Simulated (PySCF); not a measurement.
**Dipole response of Ra (radium, neutral)**

[Rn] 6d1 7s1, high-spin 3D determinant (an excited configuration). Calculation: PySCF 2.14, in aug-cc-pVDZ-X2C (9s8p6d1f, 70 functions); the spin-free X2C one-electron Hamiltonian (Gaussian nucleus). Coupled (time-dependent) response in atomic units; α is the mean over directions. A double-zeta set is small for polarisabilities.

| method | mean α (bohr³) | α xx, yy, zz | C₆ (like pair) | S(−4) |
| --- | --- | --- | --- | --- |
| r2SCAN0 | 396.2 | 497.5, 497.5, 193.6 | 4673 | 845600 |

S(−4) is the Cauchy moment in α(ω) = α(0) + S(−4) ω² + …

Spin-orbit coupling is absent.

α(iu) at r2SCAN0:

| u (hartree) | α(iu) (bohr³) |
| --- | --- |
| 0 | 396.2 |
| 0.0500 | 161.9 |
| 0.100 | 91.26 |
| 0.200 | 40.35 |
| 0.300 | 24.83 |
| 0.500 | 14.00 |
| 0.750 | 8.631 |
| 1.00 | 5.827 |
| 1.50 | 3.086 |
| 2.00 | 1.873 |
| 3.00 | 0.8865 |
| 5.00 | 0.3315 |

The components differ because the open shell of this determinant is not spherical; for a pure term their mean is the scalar polarisability.

Spin-orbit coupling, absent here, splits the open shell strongly.
